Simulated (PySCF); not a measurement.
Compound: Ag(en)F2, C₂H₈AgF₂N₂ (doublet state).
Cartesian coordinates in Å at the PBE0-D3(BJ)/def2-SVP level; atoms count from 1:
```xyz
15
C2H8AgF2N2 angstrom
Ag    -1.2779   -1.3130   -0.0038
N      0.9735   -1.0515    0.0675
C      1.2909    0.3226   -0.3001
C      0.2871    1.2881    0.3229
N     -1.0696    0.9390   -0.0766
H      1.2802   -1.2894    1.0097
H      1.3655   -1.7505   -0.5598
H      2.3145    0.6236   -0.0146
H      1.2330    0.3997   -1.3983
H      0.3447    1.2115    1.4208
H      0.5645    2.3245    0.0602
H     -1.2945    1.2429   -1.0228
H     -1.7947    1.3034    0.5376
F     -3.2515   -1.0441    0.0022
F     -0.9984   -3.2830   -0.0009
```

Level of theory: PBE0-D3(BJ)/def2-SVP geometry optimisation, gas phase, def2 core potentials past Kr (PySCF).

Question: Which atoms are bound to Ag1, and at what distances?

Answer: 4 atoms: F15 1.990 Å, F14 1.992 Å, N5 2.263 Å, N2 2.268 Å. The nearest atom not counted as bound is H13, at 2.72 Å.

Question: List the angles at Ag1.

Answer: 
```json
{"angle": "N5–Ag1–F15", "degrees": "166.5", "distance of the outer atoms (Å)": "4.22"}
{"angle": "N2–Ag1–F14", "degrees": "165.5", "distance of the outer atoms (Å)": "4.23"}
{"angle": "F14–Ag1–F15", "degrees": "105.8", "distance of the outer atoms (Å)": "3.18"}
{"angle": "N2–Ag1–F15", "degrees": "88.5", "distance of the outer atoms (Å)": "2.98"}
{"angle": "N5–Ag1–F14", "degrees": "87.5", "distance of the outer atoms (Å)": "2.95"}
{"angle": "N2–Ag1–N5", "degrees": "78.2", "distance of the outer atoms (Å)": "2.86"}
```

Question: Describe the arrangement about Ag1 in numbers.

Answer: Angles from 78.2° to 166.5°; τ4 = (360° − α − β)/141° = 0.20 with α and β the two widest (0 for a square, 1 for a tetrahedron). Differences among atoms that C2 makes equivalent are scatter left by the optimiser.

Question: What are the other bond lengths?

Answer: N2–C3, C4–N5 1.457 Å; N2–H6 and 3 like bonds 1.018 Å; C3–C4 1.526 Å; C3–H8 and 3 like bonds 1.103 Å.

Question: Give some angles away from the centre.

Answer: Ag1–N2–C3 108.5°, N2–C3–C4 110.5°, C3–C4–N5 110.4°.

Question: What are the rotational constants (commonest isotopes, rigid rotor)?

Answer: A = 2610, B = 1344, C = 916.6 MHz: an asymmetric top.

Point group: C2 (tolerance 0.08 Å). Charge 0, doublet. ⟨S²⟩ = 0.756 (exact for a doublet: 0.75). PBE0-D3(BJ)/def2-SVP frequencies: not computed here.

Cost: the PBE0-D3(BJ)/def2-SVP geometry optimisation behind this (15 atoms in its input) needed 4 min of wall time on one thread of Intel Xeon Platinum 8488C, with a peak memory of 0.75 GiB. The host was shared, so the time is rough.
